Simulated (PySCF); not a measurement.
Isomers of H4B2N2. Isolated molecules, 0 K electronic values unless said otherwise. One relaxed conformer stands for each flexible species; it need not be the lowest. Strings in code marks are SMILES.

The HOMO from two functionals at the same geometries (PBE0-D4/def2-TZVP), both in PySCF: PBE-D3(BJ)/def2-TZVP and PBE0-D4/def2-TZVP. 

| species | PBE-D3(BJ)/def2-TZVP (eV) |
|---|---|
| `B=NBN` | -6.52 |
| `N(B)B=N` | -6.51 |
| `N=BBN` | -6.71 |

Task: What does PBE0-D4/def2-TZVP give for each?

Result: 
- `B=NBN`: -7.78
- `N(B)B=N`: -7.78
- `N=BBN`: -8.03
Over these rows, drawn at random from the members with no instability flagged (it was tested for open shells, ions and some series alone), PBE minus PBE0-D4: mean +1.28 eV, from +1.26 eV to +1.32 eV.
